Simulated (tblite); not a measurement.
C6H6F2.
Structure used (GFN2-xTB), in Å, numbered top down from 1:
```xyz
14
C6H6F2 angstrom
F      2.563    1.260    0.322
C      1.374    0.662    0.102
C      0.272    1.348   -0.207
F      0.263    2.688   -0.348
C     -1.021    0.654   -0.508
C     -1.127   -0.666    0.257
C      0.169   -1.421    0.252
C      1.337   -0.783    0.207
H     -1.072    0.472   -1.588
H     -1.849    1.316   -0.249
H     -1.924   -1.274   -0.172
H     -1.395   -0.470    1.302
H      0.124   -2.494    0.351
H      2.286   -1.292    0.257
```

Level: GFN2-xTB in tblite, geometry and Hessian alike; calculated harmonic values, unscaled, isolated species. This tight-binding method is rough: wavenumbers can miss measured ones by several per cent, in bad cases by 10 to 20. One conformer, not necessarily the lowest.

Harmonic wavenumbers (cm⁻¹): 133.0, 146.8, 256.4, 292.0, 370.9, 393.6, 481.4, 508.9, 537.8, 680.7, 745.7, 779.4, 855.5, 900.6, 945.5, 1021.8, 1050.3, 1117.0, 1142.2, 1163.1, 1195.3, 1205.9, 1224.3, 1330.2, 1337.6, 1356.1, 1455.7, 1465.1, 1660.5, 1718.6, 2914.3, 2924.5, 2995.3, 3002.9, 3094.2, 3116.2.

A = 2961, B = 2110, C = 1271 MHz; mass 116.044 u (most abundant isotopes); point group C1, symmetry number 1.

Problem. Zero-point energy?

Solution. ½Σν̃ = 22760 cm⁻¹ = 272.27 kJ/mol.

Problem. Entropy at 298.15 K, 1 bar (ideal gas, RRHO, classical rotation)?

Solution. Translation 168.15, rotation 117.55, vibration 60.75: S = 346.4 J/(mol K).

Problem. And Cp and H(298.15 K) − H(0)?

Solution. Cp = 118.73 J/(mol K), of which vibrations give 85.47 (their classical limit is 36 R = 299.3); H(298.15 K) − H(0) = 21.00 kJ/mol without the zero-point energy, 11.09 from vibrations.

Problem. How do the functions run with temperature in this model?

Solution. 
| T (K) | S (J/(mol K)) | Cp (J/(mol K)) | H − H(0) (kJ/mol) | G − H(0) (kJ/mol) | ln q(vib) |
| --- | --- | --- | --- | --- | --- |
| 100 | 259.2 | 53.6 | 4.03 | -21.89 | 0.34 |
| 200 | 306.1 | 85.7 | 10.98 | -50.24 | 1.45 |
| 300 | 347.2 | 119.4 | 21.22 | -82.93 | 2.86 |
| 500 | 422.9 | 179.1 | 51.38 | -160.07 | 6.08 |
| 800 | 520.4 | 234.5 | 114.26 | -302.05 | 11.10 |
| 1000 | 575.3 | 257.4 | 163.58 | -411.75 | 14.32 |

q(vib) and H(0) count from the zero-point level.

Problem. Blend soft modes into free rotors: weight 1/[1 + (100 cm⁻¹/ν̃)⁴] for the oscillator and the rest for a rotor with moment μB/(μ + B), μ = h/(8π²ν), B = 10⁻⁴⁴ kg m². What vibrational entropy results?

Solution. 60.32 J/(mol K) in place of 60.75, which changes −T·S at 298.15 K by +0.13 kJ/mol.

Problem. What must be added to the electronic energy to get the Gibbs energy at 298.15 K and 1 bar?

Solution. ZPE + [H(298.15 K) − H(0)] − T·S = 272.27 + 21.00 − 103.29 = 189.98 kJ/mol.

Hindered rotation and anharmonicity are outside this model. Other conformers, if any are populated, would add a mixing term that is left out. The structure is chiral; the term R ln 2 for an equal mix with its mirror image is left out.

Cost: the GFN2-xTB harmonic vibrations run behind this (14 atoms in its input) took 0.6 s (wall time) on one thread of Arm Neoverse N1. The host was shared, so the time is rough.
